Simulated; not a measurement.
Cartesian coordinates in Å:
```
O 0.838 -2.533 -1.157
C 0.518 -1.459 -0.829
N 0.205 -0.335 -0.548
Sn -0.568 0.810 0.938
H -1.759 1.754 0.133
H 0.766 1.763 1.464
```

Charge 0, multiplicity 2. Sn: def2 effective core potential.

Task: List the CAM-B3LYP/def2-TZVPP orbital energies in eV (the Gaussian-basis code of the program). (Best estimate.)

Result: Computed: α occupied: -523.39, -391.79, -282.27, -141.60, -96.55, -96.47, -96.39, -32.11, -30.82, -30.63, -30.63, -30.51, -30.51, -27.22, -17.71, -15.60, -14.47, -14.42, -13.52, -11.53, -10.41, -9.65, -7.87. α empty: 0.13, 1.26, 1.42, 2.36, 2.71, 3.00, 3.50, 3.68. β occupied: -523.37, -391.75, -282.26, -141.54, -96.46, -96.41, -96.37, -32.07, -30.74, -30.53, -30.50, -30.44, -30.42, -27.11, -17.37, -15.52, -14.40, -14.31, -13.16, -11.12, -10.00, -9.54. β empty: -2.90, 0.31, 1.43, 1.76, 2.45, 2.75, 3.09, 3.69. ⟨S²⟩ = 0.753.
